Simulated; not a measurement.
C4H5, SMILES C=[C]C=C, multiplicity 2.

Coordinates come from a r2SCAN-D4/def2-SVP optimisation. The isomer is the one that the SMILES or the coordinates give; other isomers of the formula were not compared. The values are those of a single conformer.

Two levels are set side by side: PBE/def2-SVPD and PBE0/def2-SVPD. Energy differences of separate SCF runs at the same geometry; the states with an electron removed or added have multiplicity 1 and 1. Differences are taken from unrounded values.

```csv
quantity,PBE0
vertical ionisation energy (eV),7.70
```

### Question
What does PBE give, and how far is it from PBE0? (An estimate is asked for; the answer gives what the named calculation found.)

### Answer

| quantity | PBE | PBE minus PBE0 |
|---|---|---|
| vertical ionisation energy (eV) | 7.58 | -0.13 |

Here PBE gives about what the other level gives.
